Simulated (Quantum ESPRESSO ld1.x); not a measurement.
All-electron atom: Bk10+ in [Hg] 5f5 6p2.

All-electron calculation, Dirac Kohn-Sham, PBEsol, spin-unpolarised, spherical densities, point nucleus; open shells are shared between the two j in proportion to 2j + 1. Program: ld1.x of Quantum ESPRESSO 7.5.

Energy parts (Ry):
total: -64390.37
kinetic: 81667.25
electron-nucleus: -167825.24
Hartree: 22798.48
exchange-correlation: -1030.86

Orbitals (lengths in bohr, moments of r in powers of bohr; r(90%) holds 90 % of the orbital's charge):
| orbital | occ. | eigenvalue (Ry) | r(90%) | <r> | <1/r> | <r^2> | small-component weight |
|---|---|---|---|---|---|---|---|
| 1s1/2 | 2 | -9711.3109 | 0.0234 | 0.01257 | 136.1 | 0.0002240 | 1.45e-01 |
| 2s1/2 | 2 | -1860.4497 | 0.0826 | 0.05194 | 34.80 | 0.003272 | 3.45e-02 |
| 2p1/2 | 2 | -1796.6473 | 0.0712 | 0.04176 | 34.63 | 0.002229 | 3.46e-02 |
| 2p3/2 | 4 | -1429.1539 | 0.0858 | 0.05271 | 24.23 | 0.003389 | 2.86e-02 |
| 3s1/2 | 2 | -486.1634 | 0.201 | 0.1356 | 12.56 | 0.02123 | 1.19e-02 |
| 3p1/2 | 2 | -457.3024 | 0.193 | 0.1271 | 12.44 | 0.01897 | 1.19e-02 |
| 3p3/2 | 4 | -371.4365 | 0.220 | 0.1467 | 9.675 | 0.02504 | 1.01e-02 |
| 3d3/2 | 4 | -326.9862 | 0.196 | 0.1261 | 9.580 | 0.01865 | 9.98e-03 |
| 3d5/2 | 6 | -310.1358 | 0.203 | 0.1318 | 9.058 | 0.02025 | 9.56e-03 |
| 4s1/2 | 2 | -136.1710 | 0.420 | 0.2933 | 5.386 | 0.09731 | 4.42e-03 |
| 4p1/2 | 2 | -122.9996 | 0.422 | 0.2908 | 5.267 | 0.09646 | 4.31e-03 |
| 4p3/2 | 4 | -99.9930 | 0.474 | 0.3288 | 4.319 | 0.1228 | 3.63e-03 |
| 4d3/2 | 4 | -79.4199 | 0.478 | 0.3233 | 4.146 | 0.1204 | 3.41e-03 |
| 4d5/2 | 6 | -75.2747 | 0.494 | 0.3343 | 3.961 | 0.1285 | 3.25e-03 |
| 4f5/2 | 6 | -48.1772 | 0.491 | 0.3186 | 3.716 | 0.1183 | 2.91e-03 |
| 4f7/2 | 8 | -47.0479 | 0.498 | 0.3239 | 3.647 | 0.1221 | 2.85e-03 |
| 5s1/2 | 2 | -39.7496 | 0.844 | 0.5992 | 2.437 | 0.4014 | 1.51e-03 |
| 5p1/2 | 2 | -34.4188 | 0.879 | 0.6188 | 2.324 | 0.4299 | 1.41e-03 |
| 5p3/2 | 4 | -28.5432 | 0.987 | 0.6963 | 1.970 | 0.5435 | 1.16e-03 |
| 5d3/2 | 4 | -20.7406 | 1.10 | 0.7592 | 1.764 | 0.6521 | 9.68e-04 |
| 5d5/2 | 6 | -19.8417 | 1.13 | 0.7840 | 1.696 | 0.6950 | 9.16e-04 |
| 6s1/2 | 2 | -14.3023 | 1.69 | 1.213 | 1.124 | 1.630 | 4.59e-04 |
| 6p1/2 | 0.666667 | -12.4580 | 1.81 | 1.294 | 1.043 | 1.860 | 4.07e-04 |
| 5f5/2 | 2.14286 | -11.0953 | 1.47 | 0.9772 | 1.318 | 1.100 | 5.84e-04 |
| 6p3/2 | 1.33333 | -11.0547 | 2.00 | 1.437 | 0.9165 | 2.288 | 3.43e-04 |
| 5f7/2 | 2.85714 | -10.9395 | 1.49 | 0.9918 | 1.295 | 1.133 | 5.68e-04 |
| 6d3/2 | 0 | -8.5054 | 2.33 | 1.660 | 0.7873 | 3.065 | 2.68e-04 |
| 6d5/2 | 0 | -8.3019 | 2.39 | 1.701 | 0.7665 | 3.216 | 2.58e-04 |
| 7s1/2 | 0 | -7.2650 | 3.00 | 2.185 | 0.6144 | 5.276 | 1.87e-04 |

The highest occupied level is 5f7/2 at -148.84 eV. Summed over all electrons, <r^2> = 27.98 bohr^2, which gives a Langevin (diamagnetic) susceptibility term of -22.2 x 10^-6 cm^3/mol. The density falls to 0.001 e/bohr^3 at r = 2.63 bohr.

Run time: the run behind this took 1.3 s on one thread (processor not recorded).
